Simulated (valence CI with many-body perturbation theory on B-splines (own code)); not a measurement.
**Valence orbitals of Db²²⁺**

Computed by configuration interaction combined with many-body perturbation theory (CI+MBPT): five valence electrons over a frozen Dirac-Fock core [Xe] 4f14 5d10, radial functions for each j: 7 s, 7 p, 7 d, 7 f, 4 g, 2 h, with the one-electron correlation potential Σ1, the two-electron term Σ2, the three-electron term Σ3, Breit, model QED; selected CI, second order for the rest, scaled by the run's own slope (own B-spline code, finite nucleus).

No measured levels were compared; by estimate terms of the open shell hold to a few per cent of their energy, and close levels can change places; configurations with another count of f electrons can be misplaced by thousands of cm⁻¹. Among the levels kept, up to 1200 cm⁻¹ of a level comes from second order outside the variational space, and about a tenth of that is noise between levels of different J, which matters for small intervals. The start configuration was taken from a lighter ion of the sequence.

These are the spectroscopic orbitals of the CI (the correlating ones are not listed), shaped by the core and the other valence electrons. h is the expectation value of the core's Dirac-Fock operator, without the valence repulsion; Σ1 is computed up to l = 3 at one energy for each symmetry, that of its lowest orbital but kept below the first core excitation, so for empty shells it is not the orbital's own correlation shift; Breit and QED include the response of the core.

```csv
Orbital,h (hartree),Σ1 (cm⁻¹),Breit (cm⁻¹),QED (cm⁻¹),⟨r⟩ (bohr)
6s1/2,-23.084,-25176,4165,3616,0.9396
7s1/2,-14.483,-8093,2052,1745,1.501
8s1/2,-9.9796,-3792,1099,948,2.203
6p1/2,-21.547,-25444,6405,558,0.9753
7p1/2,-13.681,-8132,3100,267,1.565
8p1/2,-9.5152,-3917,1695,151,2.283
6p3/2,-19.555,-22016,2477,600,1.084
7p3/2,-12.688,-7610,1282,309,1.694
8p3/2,-8.938,-3759,888,179,2.436
6d3/2,-17.239,-16035,1759,-169,1.172
7d3/2,-11.436,-6405,951,-87.7,1.825
8d3/2,-8.1858,-3399,575,-52.1,2.606
6d5/2,-16.895,-14552,1023,-48.9,1.200
7d5/2,-11.254,-5976,564,-24.4,1.857
8d5/2,-8.0764,-3208,357,-14.2,2.644
5f5/2,-23.12,-23209,349,-577,0.7121
6f5/2,-14.097,-9743,294,-196,1.339
5f7/2,-22.921,-22022,-664,-426,0.7217
6f7/2,-14.005,-9613,-87.8,-140,1.350
5g7/2,-16.536,,-888,-197,0.8635
5g9/2,-16.522,,-1162,-171,0.8662
```

Among the shells of the start configuration 5f3 6s2, Σ1 is largest in size for 6s1/2, where it is 0.50 % of h.

Lowest root of each symmetry, sizes in configuration state functions:

```csv
J,Parity,Roots,Reference,Variational,Second order,Change by selected CI (cm⁻¹),Change by second order (cm⁻¹)
1/2,even,9,44,31992,1242390,-11387,-77
3/2,even,17,82,31992,2368147,-13036,-277
5/2,even,23,106,30314,3186679,-13041,-533
7/2,even,24,113,29020,3672870,-10407,-530
9/2,even,26,107,29146,4119009,-11118,-566
11/2,even,21,87,28972,3700006,-10094,-463
13/2,even,17,64,29753,3368641,-10306,-413
15/2,even,12,43,31147,2595859,-10912,-305
17/2,even,9,25,31994,1984351,-11579,-202
19/2,even,4,10,30773,1299988,-11737,-70
21/2,even,2,3,25470,824147,-12170,-34
1/2,odd,5,58,31993,1555981,-20564,-110
3/2,odd,9,110,31992,3093466,-19400,-220
5/2,odd,12,141,31997,4536910,-19781,-399
7/2,odd,11,152,31975,4879217,-18560,-483
9/2,odd,11,144,31984,4525898,-17595,-411
11/2,odd,8,122,31999,4427878,-17349,-428
13/2,odd,5,89,31992,3241210,-17822,-330
15/2,odd,4,64,31970,2651580,-18359,-176
17/2,odd,2,37,31046,1894310,-19108,-105
```

Time and hardware: the run behind this took 32 min on one thread of Intel Xeon at 2.3 GHz. The host was shared with other jobs.
